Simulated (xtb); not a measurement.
C$_{2}$H$_{6}$Se, charge +1, doublet, geometry from GFN2-xTB (a state made from the parent by changing its charge; the spin is typed, not shown lowest).

xtb was given this input:
```
$ xtb mol.xyz --gfn 0 --chrg 1 --uhf 1 --json

# file mol.xyz
9

C      1.43646973    -0.33192309     0.77233591
Se     0.01776368     0.16430934    -0.42584659
C     -1.49741081    -0.23176581     0.68859745
H      1.39335021    -1.40350688     0.97191605
H      2.39274490    -0.08971693     0.31358720
H      1.33371012     0.20249750     1.71688143
H     -1.44849712    -1.26424698     1.03489391
H     -2.41075515    -0.07687321     0.11817061
H     -1.49887155     0.42746234     1.55773464
```

**Question.** What does this run give for the total energy, partial charges in atom order?

**Answer.** 
The total energy is -9.0817 Eh and the partial charges in atom order is C1 -0.30, Se2 0.11, C3 -0.30, H4 0.24, H5 0.27, H6 0.24, H7 0.24, H8 0.27, H9 0.24.
